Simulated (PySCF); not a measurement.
## Löwdin shares of the frontier orbitals

Species: C6H11Ga.
Cartesian coordinates in Å at the GFN2-xTB level; atoms count from 1:
```
atom  x, y, z in Å
C1     3.2682   -0.7241    0.9398
C2     2.7705    0.5380    0.2336
C3     1.3610    0.4355   -0.1047
C4     0.1834    0.3311   -0.3746
Ga5   -1.7260    0.1466   -0.8216
C6    -2.7039    1.7729   -1.5611
C7    -2.5949   -1.6738   -0.5378
H8     2.7015   -0.8954    1.8526
H9     3.1492   -1.5917    0.2944
H10    4.3209   -0.6210    1.1960
H11    3.3432    0.7010   -0.6849
H12    2.9158    1.4079    0.8820
H13   -3.7418    1.7895   -1.2153
H14   -2.7237    1.7488   -2.6545
H15   -2.2224    2.7063   -1.2582
H16   -3.4556   -1.5928    0.1327
H17   -2.9609   -2.0783   -1.4861
H18   -1.8933   -2.3940   -0.1089
```

Computed, not measured: TDDFT wB97X-D/def2-SVPD, vertical, gas phase, core orbitals frozen in the response (PySCF 2.14.0, density-fitted response routines). Relativistic effects, spin–orbit coupling among them, are left out although an element past zinc is present.

Frontier orbitals with the atoms that hold most of them (Löwdin shares over 4%, at most four atoms; ? is withheld):

```json
{"orbital": "LUMO+2", "ε (eV)": "2.36", "atoms": "C2 15%, C1 14%, C3 12%, C4 9%"}
{"orbital": "LUMO+1", "ε (eV)": "1.47", "atoms": "Ga5 63%, C6 5%, C7 5%"}
{"orbital": "LUMO", "ε (eV)": "0.54", "atoms": "?"}
{"orbital": "HOMO", "ε (eV)": "-8.92", "atoms": "?"}
{"orbital": "HOMO-1", "ε (eV)": "-9.32", "atoms": "C4 42%, C3 38%, C2 8%, Ga5 5%"}
{"orbital": "HOMO-2", "ε (eV)": "-9.86", "atoms": "C6 18%, C7 18%, C4 16%, Ga5 15%"}
{"orbital": "HOMO-3", "ε (eV)": "-10.59", "atoms": "C4 23%, Ga5 22%, C6 17%, C7 17%"}
```

(1) Which atoms hold the LUMO, and with what shares?

(2) Give the leading atoms of the HOMO.

(3) How does S1 compare with the orbital gap of 9.46 eV?

(4) One configuration dominates each of S1, S2, S3, S6 and S7. Which, and how do the shares of the two leading atoms of either orbital change from the occupied to the empty one?

Answers

(1) Ga5 (bonded to 3 C) 49%; C4 (bonded to C and Ga) 15%; C3 (bonded to 2 C) 9%; C6 (bonded to Ga and 3 H) 8%. By element: gallium 49%, carbon 33% or more.

(2) C3 (bonded to 2 C) 27%; C4 (bonded to C and Ga) 27%; C7 (bonded to Ga and 3 H) 11%; C6 (bonded to Ga and 3 H) 10%.

(3) S1 is at 4.74 eV (f = 0.0001), 4.72 eV below the gap, made of HOMO→LUMO (96%). 

(4) 
- S1 (4.74 eV, f 0.0001), HOMO→LUMO (96%): C3 27% → 9%, C4 27% → 15%, Ga5 at most 11% → 49%
- S2 (5.57 eV, f 0.091), HOMO-1→LUMO (82%): C4 42% → 15%, C3 38% → 9%, Ga5 5% → 49%
- S3 (5.61 eV, f 0.0016), HOMO-2→LUMO (92%): C6 18% → 8%, C7 18% → at most 9%, Ga5 15% → 49%, C4 16% → 15%
- S6 (6.76 eV, f 0.146), HOMO→LUMO+1 (88%): C3 27% → at most 4%, C4 27% → at most 4%, Ga5 at most 11% → 63%, C6 10% → 5%
- S7 (7.15 eV, f 0.046), HOMO-1→LUMO+1 (74%): C4 42% → at most 4%, C3 38% → at most 4%, Ga5 5% → 63%, C6 at most 6% → 5%

Time and hardware: the TDDFT wB97X-D/def2-SVPD run behind this (18 atoms in its input) needed 2 min of wall time on one thread of Arm Neoverse N1, with a peak memory of 1.1 GiB. The host was shared, so the time is rough.
